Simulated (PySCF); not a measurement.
Isomers of C8H6MoO6 (singlet state), from PBE0-D3(BJ)/def2-SVP geometry optimisation, gas phase, def2 core potentials past Kr (PySCF 2.14.0). One conformer each, no zero-point energy, no frequencies.

Task: Which is lower in electronic energy at this level?
A. Mo(OCMe2)(CO)5 (`CC(C)=[O]->[Mo](<-[C-]#[O+])(<-[C-]#[O+])(<-[C-]#[O+])(<-[C-]#[O+])<-[C-]#[O+]`): A = 563.2, B = 392.2, C = 379.6 MHz, dipole 7.15 D
B. Mo(C(OMe)Me)(CO)5 (`C[O+]=[C-](C)->[Mo](<-[C-]#[O+])(<-[C-]#[O+])(<-[C-]#[O+])(<-[C-]#[O+])<-[C-]#[O+]`): A = 529.7, B = 462.9, C = 424.5 MHz, dipole 4.13 D

Result: A. That is Mo(OCMe2)(CO)5, `CC(C)=[O]->[Mo](<-[C-]#[O+])(<-[C-]#[O+])(<-[C-]#[O+])(<-[C-]#[O+])<-[C-]#[O+]`, 35.6 kcal/mol below the other.

| SMILES | mapped SMILES | E (Eh) | relative (kcal/mol) | relative (kJ/mol) | dipole (D) |
| --- | --- | --- | --- | --- | --- |
| CC(C)=[O]->[Mo](<-[C-]#[O+])(<-[C-]#[O+])(<-[C-]#[O+])(<-[C-]#[O+])<-[C-]#[O+] | – | -826.74835 | 0.0 | 0.0 | 7.15 |
| C[O+]=[C-](C)->[Mo](<-[C-]#[O+])(<-[C-]#[O+])(<-[C-]#[O+])(<-[C-]#[O+])<-[C-]#[O+] | – | -826.69156 | 35.6 | 149.1 | 4.13 |

Of two timed runs behind this (PBE0-D3(BJ)/def2-SVP geometry optimisation; inputs of 21 atoms), the shorter took 4.5 min of wall time and the longer 4.8 min, on 2 threads of Intel Xeon 6975P-C. The hosts were shared, so the times are rough.
